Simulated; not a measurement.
Polarisability of the magnesium ion Mg3+, [He] 2s2 2p5, at imaginary frequency. Calculated with a radial shooting solver on a logarithmic mesh with Libxc functionals: non-relativistic Kohn-Sham, LDA (Slater exchange, Perdew-Wang correlation), spin-polarised, spherical densities, point nucleus; open shells are filled with parallel spins first. Response by self-consistent Sternheimer equations with the Hartree and adiabatic LDA kernel.

w (hartree),alpha1(iw) (bohr^3)
0.00266,0.3634
0.0143,0.3634
0.0360,0.3633
0.0697,0.3631
0.118,0.3626
0.186,0.3614
0.280,0.3590
0.413,0.3542
0.605,0.3450
0.892,0.3282
1.35,0.2988
2.12,0.2495
3.59,0.1740
6.94,0.08400
17.5,0.01998

Static values: alpha1 = 0.3634 bohr^3 (0.05384 angstrom^3; uncoupled 0.4289). C6 = 0.3375, triple-dipole C9 = 0.08648 atomic units. One-pole (London) frequency 4 C6 / (3 alpha1^2) = 3.409 hartree, against 3.485 for minus the highest occupied eigenvalue. The dipole shielding factor is 0.750, as the force sum rule N/Z = 0.750 demands.

Run time: the run behind this took 0.79 s of wall time on one thread (processor not recorded).
